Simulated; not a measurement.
`F[C]1([GeH3])O[SiH2]1` + `[F][InH2]` → `[F][InH][GeH3]` + `FC1O[SiH2]1`  (formal exchange of groups at a Ge–C bond)

Isolated molecules relaxed with PBE0-D4/def2-TZVP; ΔE leaves out vibrations. CCSD(T)/CBS adds triple-zeta CCSD(T) − MP2 to the extrapolated MP2 energy (def2 sets, frozen cores). Functionals use def2-TZVPP. B3LYP here is the variant with VWN-RPA as its local correlation; programs differ in this. HSE06 is defined as in plane-wave codes. def2 core potentials past Kr. For Ge, In outer-core shells are correlated without core-valence functions, which leaves a few kJ/mol of doubt a bond. Scalar relativity is left out up to krypton.

| level | ΔE (kJ/mol) | difference from CCSD(T)/CBS |
| --- | --- | --- |
| LDA (SPW92) | -76.5 | 1.9 |
| PBE-D4 | -78.9 | -0.5 |
| revPBE-D4 | -73.6 | 4.8 |
| BLYP-D4 | -75.1 | 3.3 |
| r2SCAN-D4 | -77.5 | 0.9 |
| B97M-V | -67.5 | 10.9 |
| PBE0-D4 | -81.8 | -3.4 |
| B3LYP-D4 | -78.7 | -0.3 |
| r2SCANh-D4 | -79.2 | -0.8 |
| r2SCAN0-D4 | -81.6 | -3.2 |
| HSE06-D4 | -82.1 | -3.7 |
| BHLYP-D4 | -81.9 | -3.5 |
| CAM-B3LYP-D4 | -75.6 | 2.8 |
| ωB97X-V | -74.1 | 4.3 |
| ωB97M-V | -75.6 | 2.8 |
| B2PLYP | -80.7 | -2.3 |
| PBE | -83.0 | -4.6 |
| revPBE | -84.3 | -5.9 |
| BLYP | -83.9 | -5.5 |
| r2SCAN | -78.6 | -0.2 |
| PBE0 | -85.3 | -6.9 |
| r2SCANh | -80.3 | -1.9 |
| r2SCAN0 | -82.9 | -4.5 |
| HSE06 | -85.4 | -7.0 |
| LC-ωPBE | -76.2 | 2.2 |
| RPA@PBE/def2-TZVPP | -69.0 | 9.4 |
| HF/def2-SVP | -85.7 | -7.3 |
| MP2/def2-SVP | -74.0 | 4.4 |
| CCSD/def2-SVP | -79.2 | -0.8 |
| CCSD(T)/def2-SVP | -76.6 | 1.8 |
| HF/def2-TZVPP | -85.8 | -7.4 |
| MP2/def2-TZVPP | -75.8 | 2.6 |
| SCS-MP2/def2-TZVPP | -74.8 | 3.6 |
| CCSD/def2-TZVPP | -76.9 | 1.5 |
| HF/def2-QZVPP | -86.3 | -7.9 |
| MP2/def2-QZVPP | -78.6 | -0.2 |
| SCS-MP2/def2-QZVPP | -77.1 | 1.3 |
| HF/CBS(def2) | -86.3 | -7.9 |
| MP2/CBS(def2) | -80.4 | -2.0 |
| CCSD/CBS(def2) | -81.5 | -3.1 |
| CCSD(T)/CBS | -78.4 | 0 |

Task: What do rigid-rotor, harmonic-oscillator terms from PBE0-D4/def2-TZVP frequencies (298.15 K, 1 bar) make of the CCSD(T)/CBS value? (An estimate is asked.)

Result: Computed: ΔZPE = +12.3 kJ/mol, ΔH = -65.8 kJ/mol, ΔS = 31 J/(mol·K), ΔG = -75.0 kJ/mol. Modes under 50 cm⁻¹ make the entropy rough.

Largest T1 diagnostic among the species: 0.016.

Leaving LDA and LC-ωPBE aside and taking each functional with its dispersion term where it has one, the values spread over 14.6 kJ/mol, from HSE06-D4 to B97M-V. LDA lies +6.5 kJ/mol from PBE without D4. The D4 term adds +6.6 kJ/mol with B3LYP and +3.5 kJ/mol with PBE0; it sums over pairs of atoms, weighted by their polarisabilities, and B3LYP, whose exchange is more repulsive, gets the larger term.

CCSD(T)/CBS has its own doubt, a few kJ/mol and more with outer-core shells, so smaller differences from it don't rank the levels.

Wall times of runs on species here (4 to 10 atoms): HSE06-D4/def2-TZVPP single point, 0.9 s on 2 threads; PBE0-D4/def2-TZVPP single point (4 runs), 0.9 to 6.5 s each on 2 to 4 threads; B3LYP-D4/def2-TZVPP single point (4 runs), 1 to 8.5 s each on 2 to 4 threads; CCSD(T)/def2-SVP single point (4 runs), 0.7 to 11 s each on 2 to 4 threads; MP2/def2-QZVPP single point (2 runs), 13 to 28 s each on 2 to 4 threads; PBE0-D4/def2-TZVP vibrational analysis (4 runs), 18 s to 3.4 min each on 2 to 4 threads. The processor was Arm Neoverse V1 (where recorded). Some hosts were shared, so the times are rough. The program was a development build.
